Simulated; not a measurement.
Task: The mean radii <r> (bohr) of the occupied orbitals of an atom or ion are listed with their occupations. Method: scalar-relativistic Kohn-Sham, LDA (Slater exchange, Perdew-Wang correlation), spin-polarised, spherical densities, finite nucleus; Fermi nuclear charge, rms radius of each element as measured or else 0.836 A^(1/3) + 0.57 fm; computed with a radial shooting solver on a logarithmic mesh with Libxc functionals.

| orbital | occ. | <r> |
|---|---|---|
| 1s up | 1 | 0.008973 |
| 1s down | 1 | 0.008973 |
| 2s up | 1 | 0.03776 |
| 2s down | 1 | 0.03776 |
| 2p up | 3 | 0.03921 |
| 2p down | 3 | 0.03921 |
| 3s up | 1 | 0.09928 |
| 3s down | 1 | 0.09928 |
| 3p up | 3 | 0.1105 |
| 3p down | 3 | 0.1105 |
| 3d up | 5 | 0.1026 |
| 3d down | 5 | 0.1026 |
| 4s up | 1 | 0.2117 |
| 4s down | 1 | 0.2117 |
| 4p up | 3 | 0.2417 |
| 4p down | 3 | 0.2417 |
| 4d up | 5 | 0.2500 |
| 4d down | 5 | 0.2500 |
| 4f up | 7 | 0.2361 |
| 4f down | 7 | 0.2361 |
| 5s up | 1 | 0.4140 |
| 5s down | 1 | 0.4140 |
| 5p up | 3 | 0.4853 |
| 5p down | 3 | 0.4853 |
| 5d up | 5 | 0.5441 |
| 5d down | 5 | 0.5441 |
| 6s up | 1 | 0.8212 |
| 6s down | 1 | 0.8212 |
| 5f up | 7 | 0.6253 |
| 5f down | 7 | 0.6252 |
| 6p up | 3 | 1.024 |
| 6p down | 3 | 1.024 |
| 6d up | 5 | 1.351 |
| 6d down | 5 | 1.348 |
| 7s up | 1 | 1.871 |
| 7s down | 1 | 1.865 |
| 7p up | 3 | 2.838 |
| 7p down | 2 | 2.857 |

Name the element and its charge. Open shells, if any, are filled with parallel spins first.

Result: Z = 117, tennessine, charge 0: Ts in [Rn] 5f14 6d10 7s2 7p5. The 1s radius gives Z: for a bare nucleus <r> = (2 gamma + 1)/(2Z) with gamma = sqrt(1 - (Z/c)^2), 0.008723 bohr for Z = 117, and screening makes it slightly larger (0.008973 here). The occupations add up to 117, and the charge is Z minus that.

Time and hardware: the run behind this took 0.34 s (wall time) on one thread (processor not recorded).
